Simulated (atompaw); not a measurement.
**Ba: PAW (atompaw) pseudisation with PBE, scalar-relativistic reference atom.**

Input for atompaw 4.2.0.5:

```
Ba 56
GGA-PBE scalarrelativistic loggrid 2001 logderivrange -4 5 226
6 6 5 0 0 0
6 1 0
5 2 0
0 0 0
c
c
c
c
v
v
c
c
c
v
v
c
c
v
2
3.00 2.95 2.95 1.75
n
n
y
0.7
n
bloechl sinc
3 -0.5 vpsmatchnc
PWSCFOUT
UPFDX 0.0125d0 UPFXMIN -7.d0 UPFZMESH 56.d0
END
```

Command:

```bash
atompaw < Ba.input > Ba.log
```

Resulting log (summary file):

```
[... start of the log left out ...]
   Valence                  :     -436.03567968912171

 PAW parameters:
       lmax =            2
         rc =    3.0123612551233894
        irc =         1512
   rc_shape =    2.9523611752956276
    rc_vloc =    2.9523611752956276
    rc_core =    1.7615799165483859
   Vloc: VPS match (norm-conservation) with l= 3;e=  -5.0000E-01
   Projector type: Bloechl + Gram-Schmidt ortho.
   Sinc^2 compensation charge shape zeroed at   2.9524E+00

 Number of basis functions     6
 No.   n  nodes  l      Energy         Cp coeff         Occ
  1    5    4    0   -0.2475035E+01 -0.2188316E+02  0.2000000E+01
  2    6    5    0   -0.2374006E+00 -0.2435902E+02  0.2000000E+01
  3    5    3    1   -0.1377107E+01 -0.1485313E+02  0.6000000E+01
  4    6    4    1   -0.9136857E-01 -0.1651389E+02  0.0000000E+00
  5    5    2    2   -0.1483609E+00 -0.8618725E+01  0.0000000E+00
  6  999    3    2    0.7000000E+00  0.2386165E+01  0.0000000E+00

 Eigenvalues of overlap operator (in the basis of projectors):
    1       -4.89741389E-04
    2       -7.01012382E-05
    3        7.28837621E-03
    4        6.67640137E-02
    5        8.70578407E-01
    6        2.66265981E+00

The overlap operator has at least one negative eigenvalue!
It might be not positive definite...
Program is stopping.
This probably means that your projectors are too similar
or that your PAW basis is incomplete.
Advice: try to change your input parameters (f.i. : reference energies).
```

The run stopped because the overlap operator built from these waves and projectors is not positive definite.

The run took about 8.7 s on one core of a shared server CPU.
